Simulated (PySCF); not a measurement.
First-order multiplets

Geometry (Å), atoms numbered from 1 in this order:
```xyz
12

C    -1.9287   -0.4292    0.0455
C    -0.8354    0.0739    0.6101
C     0.2927    0.6496   -0.1854
F     0.6537    1.8488    0.3194
F    -0.0427    0.8223   -1.4782
C     1.5537   -0.2404   -0.1685
F     1.8985   -0.5174    1.0871
F     2.5687    0.3679   -0.7602
F     1.3122   -1.3814   -0.8015
H    -2.7363   -0.8451    0.6520
H    -2.0501   -0.4351   -1.0405
H    -0.6848    0.0844    1.6930
```

- shieldings: GIAO PBE0/pcSseg-1
- PBE0-D3(BJ)/def2-SVP geometry
- J: B3LYP/pcJ-1 (spin–dipole term only in couplings to heteroatoms)
- program: PySCF 2.14.0 with density-fitted response routines
- one conformer, equivalent nuclei averaged, non-relativistic, no solvent model

References, each an isolated molecule treated in the same way: ¹⁹F vs CFCl3; ¹³C vs TMS.

Spectrometer: 600 MHz for ¹H. First-order analysis; couplings under 1 Hz (under 4 Hz in carbon signals) are ignored, and nearly equal couplings are merged; the smaller ones broaden or split the lines further.

Problem. What pattern does F4/F5 show (¹⁹F)?

Solution. A doublet of quartets of doublets at δ -139.5: 11.4 Hz to H12 (1 × ¹H, 3 bonds away), 6.5 Hz to F7/F8/F9 (3 × ¹⁹F, 3 bonds away), 1.7 Hz to H11 (1 × ¹H, 4 bonds away). Lines in Hz from the centre (relative intensity): +16.3 (1), +14.6 (1), +9.8 (3), +8.1 (3), +4.9 (1), +3.3 (3), +3.2 (1), +1.6 (3), -1.6 (3), -3.2 (1), -3.3 (3), -4.9 (1), -8.1 (3), -9.8 (3), -14.6 (1), -16.3 (1). The outer lines are 32.6 Hz apart, the sum of the couplings kept, or 0.058 ppm at this field.

Problem. What pattern does F7/F8/F9 show (¹⁹F)?

Solution. A triplet of doublets at δ -97.6: 6.5 Hz to F4/F5 (2 × ¹⁹F, 3 bonds away), 1.3 Hz to H12 (1 × ¹H, 4 bonds away). Lines in Hz from the centre (relative intensity): +7.2 (1), +5.8 (1), +0.7 (2), -0.7 (2), -5.8 (1), -7.2 (1). The outer lines are 14.3 Hz apart, the sum of the couplings kept, or 0.025 ppm at this field.

Problem. What pattern does C6 show in the proton-coupled ¹³C spectrum?

Solution. A quartet of triplets at δ 124.7: 353.4 Hz to F7/F8/F9 (3 × ¹⁹F, 1 bond away), 38.0 Hz to F4/F5 (2 × ¹⁹F, 2 bonds away). Lines in Hz from the centre (relative intensity): +568.1 (1), +530.1 (2), +492.1 (1), +214.7 (3), +176.7 (6), +138.7 (3), -138.7 (3), -176.7 (6), -214.7 (3), -492.1 (1), -530.1 (2), -568.1 (1). The outer lines are 1136.2 Hz apart, the sum of the couplings kept, or 7.531 ppm at this field.

Unscaled 3J(H,H) at this level run about 10 % above measured values.

Wall times with 12 atoms in the input: PBE0/pcSseg-1 NMR shielding, 17 s; B3LYP/pcJ-1 indirect spin-spin coupling, 94 s. They ran on one thread (processor not recorded). Each time covers all that its run computed.
